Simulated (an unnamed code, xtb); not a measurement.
## C4H8AlBCl2: which of two structures lies lower

Structure I: a singlet given by its coordinates. Structure II: a singlet given by its coordinates. Both are isolated molecules in the gas phase, relaxed with r2SCAN-D4/def2-SVP.

I (Å):

```yaml
atoms:
  - { symbol: C, position_ang: [0.4382, 1.6026, -0.6939] }
  - { symbol: C, position_ang: [0.3293, 0.0404, -0.5912] }
  - { symbol: C, position_ang: [0.3039, 0.0229, -2.1376] }
  - { symbol: C, position_ang: [-0.0549, 1.5286, -2.1520] }
  - { symbol: Al, position_ang: [-0.4599, 2.4270, 0.9753] }
  - { symbol: B, position_ang: [1.6478, 2.3673, -0.2707] }
  - { symbol: Cl, position_ang: [2.0349, 2.1793, 1.5393] }
  - { symbol: Cl, position_ang: [2.5092, 3.6359, -1.1213] }
  - { symbol: H, position_ang: [-1.2149, 1.3573, 1.8694] }
  - { symbol: H, position_ang: [-0.7106, 3.9898, 1.0843] }
  - { symbol: H, position_ang: [1.1501, -0.4864, -0.0798] }
  - { symbol: H, position_ang: [-0.6252, -0.3032, -0.1583] }
  - { symbol: H, position_ang: [1.3124, -0.1458, -2.5473] }
  - { symbol: H, position_ang: [-0.4006, -0.6742, -2.6191] }
  - { symbol: H, position_ang: [0.4593, 2.1720, -2.8837] }
  - { symbol: H, position_ang: [-1.1426, 1.6883, -2.2508] }
```

Close contacts (Å): C1–C2 1.57, C1–C4 1.54, C1–Al5 2.07, C1–B6 1.49, C2–C3 1.55, C3–C4 1.55, Al5–B6 2.45, Al5–Cl7 2.57, B6–Cl7 1.86, B6–Cl8 1.75, C2–H11 1.10, C2–H12 1.10, C3–H13 1.10, C3–H14 1.10, C4–H15 1.10, C4–H16 1.10, Al5–H9 1.59, Al5–H10 1.59.

II (Å):

```xyz
16

C     0.2514   -0.2589    0.2007
C     0.5204    1.0165   -0.5742
C     1.4549   -0.7827    1.1361
C     0.9603   -1.5304   -0.0824
Al    0.2771    2.3385    0.8535
B    -0.4247   -0.1495    1.5439
Cl   -1.3288    3.7134    0.8715
Cl    1.9438    2.7928    2.0867
H    -0.5261    0.9983    2.0222
H    -0.9322   -1.0096    2.2136
H     1.4959    1.0012   -1.0915
H    -0.2596    1.1207   -1.3486
H     1.3048   -1.2824    2.1013
H     2.3464   -0.1502    1.0905
H     0.4557   -2.4802    0.1232
H     1.6091   -1.5371   -0.9634
```

Close contacts (Å): C1–C2 1.52, C1–C3 1.61, C1–C4 1.48, C1–B6 1.51, C2–Al5 1.96, C3–C4 1.51, C3–B6 2.02, Al5–Cl7 2.11, Al5–Cl8 2.12, C2–H11 1.10, C2–H12 1.10, C3–H13 1.10, C3–H14 1.09, C4–H15 1.10, C4–H16 1.09, Al5–H9 1.95, B6–H9 1.25, B6–H10 1.20.

Estimate which is lower in electronic energy at CCSD(T)/def2-SVP + ΔMP2/def2-TZVPP, and by roughly how much.

The CCSD(T)/def2-SVP + ΔMP2/def2-TZVPP calculation puts structure II lower, by 35.3 kcal/mol.

How the difference moves with the method:

```
                             level            geometry  E(II) − E(I) (kcal/mol)  departure from the last row (kcal/mol)  job, with rough time for the two
                r2SCAN-D4/def2-SVP  r2SCAN-D4/def2-SVP                     −34.5                                    +0.8                optimisation, 67 s
                       HF/def2-SVP  r2SCAN-D4/def2-SVP                     −37.8                                    −2.5           part of the CCSD(T) run
                      MP2/def2-SVP  r2SCAN-D4/def2-SVP                     −31.8                                    +3.5           part of the CCSD(T) run
                  CCSD(T)/def2-SVP  r2SCAN-D4/def2-SVP                     −29.8                                    +5.5                      single point
CCSD(T)/def2-SVP + ΔMP2/def2-TZVPP  r2SCAN-D4/def2-SVP                     −35.3                                                        single point, 70 s
```

None of the levels shown reverses the order. The largest departure from CCSD(T)/def2-SVP + ΔMP2/def2-TZVPP is that of CCSD(T)/def2-SVP, 5.5 kcal/mol. Levels run at GFN2-xTB geometries aren't shown. The last row adds to CCSD(T) the change of the MP2 difference between the two basis sets, here −5.5 kcal/mol, a large step that makes the value less sure.

With thermal terms from frequencies at re-optimised GFN2-xTB minima (ideal gas, soft modes damped towards free rotors, one conformer each, 298.15 K, 1 atm): on the last row, ΔE + ΔZPE = −33.6, ΔH = −33.3, ΔG = −34.4 kcal/mol.

The correlated steps freeze 20 core orbitals. Programs: unnamed code, xtb 6.7.1; the last row on 4 threads of Intel(R) Xeon(R) Platinum 8488C (Sapphire Rapids) on a shared host.

Wall-clock times with 16 atoms in the input: unnamed code (10 runs), 0.26 to 40 s each. They ran on 4 threads of Intel Xeon Platinum 8488C (Sapphire Rapids). The times give a sense of scale. The machines were shared with other jobs. The unnamed code was a development build.
